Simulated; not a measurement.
Reactions of CH9NOSi2 (`CO[SiH2][SiH2]N`).

Computed with an electronic-structure code on PBE0-D4/def2-TZVP structures; ΔE is electronic, products minus reactants. CCSD(T)/CBS adds triple-zeta CCSD(T) − MP2 to the extrapolated MP2 energy (def2 sets, frozen cores). This one scheme is used for every species. Functionals use def2-TZVPP. Elements past krypton have def2 core potentials. For Sn outer-core shells are correlated without core-valence functions, which leaves a few kJ/mol of doubt a bond. Each species was taken in one conformer, which may not be the lowest.

```tsv
reaction	MP2/CBS(def2) (kJ/mol)	PBE0-D4 (kJ/mol)	HF/CBS(def2) (kJ/mol)
`CO[SiH2][SiH2]N` + H₂ → `CO[SiH2][SiH3]` + NH₃	22	12	0
`CO[SiH2][SiH2]N` + `C=C(F)SC` → `C=C(F)[SiH2]N` + `CO[SiH2]SC`	-125	-104	-129
`CO[SiH2][SiH2]N` + `S[SiH2]Cl` → `CO[SiH2]S[SiH2]Cl` + `N[SiH3]`	-99	-78	-86
`CO[SiH2][SiH2]N` + `O[SiH2]F` → `N[SiH2][SiH](O)F` + `CO[SiH3]`	7	5	9
`CO[SiH2][SiH2]N` + `[OH][SnH3]` → `N[SiH2][O][SnH3]` + `CO[SiH3]`	-153	-124	-170
`CO[SiH2][SiH2]N` → `N[SiH3]` + `CO[SiH]`	177	184	148
`CO[SiH2][SiH2]N` + CH₃NH₂ → `CN[SiH2][SiH2]N` + CH₃OH	39	37	50
`CO[SiH2][SiH2]N` + H₂ → `N[SiH3]` + `CO[SiH3]`	-30	-19	-67
`CO[SiH2][SiH2]N` → `C[SiH2][SiH](N)O`	-131	-121	-106
`CO[SiH2][SiH2]N` + `CO[SiH2]S` → `CO[SiH2]S[SiH2]OC` + `N[SiH3]`	-98	-79	-86
```

**Question.** Give the CCSD(T)/CBS values in the same order. (Best estimate.)

**Answer.** The program gave: 15, -118, -86, 6, -145, 167, 40, -29, -124, -87 kJ/mol.

Largest T1 diagnostic: 0.015, for `CO[SiH]`.

Wall times of runs on species here (2 to 17 atoms): PBE0-D4/def2-TZVPP single point (22 runs), 0.05 to 12 s each on 2 to 4 threads, plus one NVIDIA H100 GPU for 4 of the runs; PBE0-D4/def2-TZVP vibrational analysis (14 runs), 0.15 s to 2.9 min each on 2 to 4 threads, plus one NVIDIA H100 GPU for 2 of the runs. They ran on various AMD EPYC, Arm Neoverse and Intel Xeon processors (where recorded). Some hosts and some GPUs were shared, so the times are rough. The program was a development build.
